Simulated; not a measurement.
Born–Oppenheimer molecular dynamics of CH6N2Si (10 atoms, charge 0, multiplicity 1). It starts at the highest image of a converged band. Of that band: The profile has 3 maxima (images 1, 5, 7) with wells between them (images 2, 6): this band takes more than one step, which may be the mechanism or a detour left from its start path. Neighbouring images differ by up to 2.0 eV, so the band resolves the path poorly. A vibrational analysis at the climbing image gives one clearly imaginary mode, 1298i cm⁻¹: a first-order saddle point.

All numbers below come from an electronic-structure code, RKS PBE0-D4/6-31G*.

```
ensemble                      : NVE (velocity Verlet)
time step                     : 0.5 fs
steps asked                   : 200
starting velocities drawn for : 300 K
seed                          : 11401
```

First frame:

```xyz
10
Properties=species:S:1:pos:R:3
C -1.593 0.783 -0.547
N -0.415 0.389 -0.319
Si 0.603 -0.855 0.617
N 1.842 0.021 -0.069
H -1.778 1.646 -1.189
H -2.458 0.277 -0.114
H 0.193 -0.768 2.058
H 0.170 -2.217 0.160
H 0.676 0.745 -0.613
H 2.843 -0.073 0.020
```

(1) How far do the bonds stretch over the last three quarters of this one trajectory? (Pairs bonded in most of those frames.)

## Answers

(1) 
```json
{"bond": "C1–N2", "mean (Å)": "1.273", "spread (Å)": "0.017", "shortest": "1.25", "longest": "1.30"}
{"bond": "C1–H5", "mean (Å)": "1.090", "spread (Å)": "0.005", "shortest": "1.08", "longest": "1.10"}
{"bond": "C1–H6", "mean (Å)": "1.090", "spread (Å)": "0.004", "shortest": "1.08", "longest": "1.10"}
{"bond": "N2–Si3", "mean (Å)": "1.930", "spread (Å)": "0.049", "shortest": "1.84", "longest": "2.01"}
{"bond": "N2–H9", "mean (Å)": "1.026", "spread (Å)": "0.016", "shortest": "1.00", "longest": "1.07"}
{"bond": "Si3–N4", "mean (Å)": "1.619", "spread (Å)": "0.021", "shortest": "1.59", "longest": "1.66"}
{"bond": "Si3–H7", "mean (Å)": "1.515", "spread (Å)": "0.022", "shortest": "1.48", "longest": "1.55"}
{"bond": "Si3–H8", "mean (Å)": "1.519", "spread (Å)": "0.045", "shortest": "1.45", "longest": "1.59"}
{"bond": "N4–H10", "mean (Å)": "1.011", "spread (Å)": "0.015", "shortest": "0.99", "longest": "1.04"}
```

Mean temperature of the second half: 249 K. The conserved energy stayed within 0.097 meV per atom of its start (net change 0.029 meV per atom), so the integration is sound. A run of 0.1 ps of so small a system gives no equilibrium averages. The orbitals stay closed-shell, which can raise the energy where a bond breaks towards radicals; this wasn't checked here.

Run time: 10 min on 1 thread of Arm Neoverse V1, with other jobs on the host, peak memory 0.14 GiB.
